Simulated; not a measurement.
Relaxation path of H6NSi2 (charge -1) (drawn as [SiH3][N-][SiH3]). Calculation: PBE/def2-TZVPD, restricted.

SMILES: [SiH3][N-][SiH3]
```xyz
9

N      0.3113    -0.9315    -0.5662
Si    -1.3432    -0.2531    -0.4698
Si     1.3837     0.1319     0.3961
H     -1.7899    -0.2238     0.9316
H     -1.3572     1.1096    -1.0241
H     -2.2603    -1.0980    -1.2487
H      2.7574    -0.3896     0.3446
H      1.3655     1.4939    -0.1596
H      0.9327     0.1606     1.7961
```
Charge -1, spin multiplicity 1.

Energy above the end point at the optimiser's evaluations (trial steps that it rejected included):

(evaluation, kcal/mol): (1, 16.79); (2, 5.09); (3, 1.25); (4, 0.30); (5, 0.12); (6, 0.01); (7, 0.00); (8, 0.00)

Distances along the way (Å):

```
evaluation  N1–Si2  N1–Si3  Si3–H8
----------  ------  ------  ------
1             1.79    1.79    1.47
2             1.75    1.75    1.52
3             1.67    1.67    1.53
5             1.66    1.66    1.53
6             1.66    1.66    1.53
8             1.66    1.66    1.53
```

Outcome: the intended bonds are there; minimum.
